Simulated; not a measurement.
Ra+, configuration [Rn] 7s1.

Method: Dirac Kohn-Sham, PBE, spin-unpolarised, spherical densities, point nucleus; computed with a radial shooting solver on a logarithmic mesh with Libxc functionals.

Energy parts (hartree):
part                       energy
total                 -25050.0739
kinetic                30050.8616
electron-nucleus      -64092.3511
Hartree                 9432.9856
exchange-correlation    -441.5701

Orbitals (lengths in bohr, moments of r in powers of bohr):
orbital,occ.,eigenvalue (hartree),<r^2>,<1/r>
1s1/2,2,-3822.992,0.0002958,113.8
2s1/2,2,-701.9870,0.004392,28.49
2p1/2,2,-675.7562,0.003055,28.40
2p3/2,4,-562.6902,0.004227,21.65
3s1/2,2,-174.2436,0.02841,10.40
3p1/2,2,-162.3755,0.02565,10.30
3p3/2,4,-136.6367,0.03185,8.523
3d3/2,4,-117.6054,0.02405,8.426
3d5/2,6,-112.2711,0.02571,8.052
4s1/2,2,-42.89579,0.1334,4.445
4p1/2,2,-37.63126,0.1340,4.331
4p3/2,4,-31.07907,0.1628,3.719
4d3/2,4,-22.62535,0.1647,3.533
4d5/2,6,-21.40897,0.1742,3.402
4f5/2,6,-10.34458,0.1749,3.112
4f7/2,8,-10.04217,0.1799,3.062
5s1/2,2,-9.07787,0.5997,1.928
5p1/2,2,-7.12332,0.6631,1.813
5p3/2,4,-5.68677,0.8105,1.589
5d3/2,4,-2.85858,1.092,1.352
5d5/2,6,-2.65474,1.163,1.304
6s1/2,2,-1.48486,3.143,0.7852
6p1/2,2,-0.96842,4.107,0.6815
6p3/2,4,-0.75993,5.255,0.5930
7s1/2,1,-0.28286,20.75,0.2916

The highest occupied level is 7s1/2 at -7.697 eV. Summed over all electrons, <r^2> = 79.28 bohr^2, which gives a Langevin (diamagnetic) susceptibility term of -62.8 x 10^-6 cm^3/mol.

Time and hardware: the run behind this took 0.26 s of wall time on one thread of Arm Neoverse N1. The host was shared with other jobs.
